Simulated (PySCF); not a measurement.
One of the candidates below gave these computed data.

All candidates are C6H8OS.

| technique | computed result |
| --- | --- |
| 13C NMR | chemical shifts (computed TMS as zero) by class: 161.9 (1 C), 145.0 (1 C), 119.2 (1 C), 115.7 (1 C), 36.7 (1 C), 20.2 (1 C) ppm [GIAO PBE0/pcSseg-1] |
| Rotational structure | rotational constants A, B, C: 3.795, 1.095, 1.003 GHz [GFN2-xTB] |
| 1H NMR | chemical shifts (computed TMS as zero) by class: 7.33 (1 H), 6.72 (1 H), 6.63 (1 H), 3.69 (2 H), 1.87 (3 H) ppm [GIAO PBE0/pcSseg-1] |
| NMR, other nuclei | isotropic shieldings of nuclei other than C and H, by class: 24 (1 O), 473 (1 S) ppm [GIAO PBE0/pcSseg-1] |
| Dipole | 1.33 D [PBE0/pcSseg-1] |

Electronic properties: PySCF, gas phase, density fitting. Levels stand in brackets. One conformer (not necessarily the lowest) at the GFN2-xTB geometry, without solvent, vibrations or thermal averaging. NMR values are class means; diastereotopic atoms form classes of their own.

Task: Which candidate is it?
A. `CC(=S)[C@H]1CCC1=O`
B. `CSCc1ccco1`
C. `COCc1cccs1`

Result: B. It is `CSCc1ccco1`. Numbering: `[CH3:1][S:2][CH2:3][c:4]1[cH:5][cH:6][cH:7][o:8]1`. Its formula, C6H8OS, gives 3 degrees of unsaturation: 1 ring and 2 π bonds in the structure found (Kekulé form). 6 carbons fall into 6 classes; from least to most shielded: substituted aromatic carbon [C4] (161.9 ppm), aromatic CH next to a ring oxygen [C7] (145.0 ppm), aromatic CH carbon [C6] (119.2 ppm), aromatic CH carbon [C5] (115.7 ppm), chain sp3 carbon bound to sulfur [C3] (36.7 ppm), S-methyl carbon [C1] (20.2 ppm). Hydrogen classes from least to most shielded: 1 H on an aromatic CH next to a ring oxygen, C7 (7.33 ppm), 1 H on an aromatic CH carbon, C6 (6.72 ppm), 1 H on an aromatic CH carbon, C5 (6.63 ppm), 2 H on an sp3 carbon bound to sulfur, C3 (3.69 ppm), 3 H on an S-methyl carbon, C1 (1.87 ppm). The other shieldings belong to: 24 ppm, furan-type oxygen [O8]; 473 ppm, sulfide sulfur [S2]. The optimised geometry has point group C1 and is an asymmetric top.

The others, at the same levels:
- `CC(=S)[C@H]1CCC1=O` fails: its computed 13C shifts are 255.8 (1 C), 208.5 (1 C), 85.1 (1 C), 44.3 (1 C), 43.1 (1 C), 15.8 (1 C) ppm, 1H shifts are 4.94 (1 H), 3.60 (1 H), 3.19 (3 H), 3.14 (1 H), 3.03 (1 H), 2.04 (1 H) ppm and rotational constant A is 2.587 GHz (against 3.795 GHz).
- `COCc1cccs1` fails: its computed 13C shifts are 152.0 (1 C), 132.9 (1 C), 132.8 (1 C), 132.7 (1 C), 71.0 (1 C), 58.0 (1 C) ppm, 1H shifts are 7.42 (1 H), 7.31 (1 H), 7.08 (1 H), 4.71 (2 H), 3.19 (3 H) ppm and rotational constant A is 3.441 GHz (against 3.795 GHz).

Each candidate is one conformer, not necessarily the lowest. The conformers computed, where there is a choice (atom-mapped SMILES and torsion angles):
- `[CH3:1][S:2][CH2:3][c:4]1[cH:5][cH:6][cH:7][o:8]1`: C1–S2–C3–C4 63°, S2–C3–C4–C5 75°
- `[CH3:1][C:2](=[S:3])[C@H:4]1[CH2:5][CH2:6][C:7]1=[O:8]`: C1–C2–C4–C5 -174°
- `[CH3:1][O:2][CH2:3][c:4]1[cH:5][cH:6][cH:7][s:8]1`: C1–O2–C3–C4 -65°, O2–C3–C4–C5 -63°

Timing: 5 timed runs behind this (inputs of 16 atoms) took 41 to 81 s of wall time each (median 48 s), on one thread of Arm Neoverse V1 or Intel Xeon at 2.5 GHz (where recorded). Some hosts were shared with other jobs.
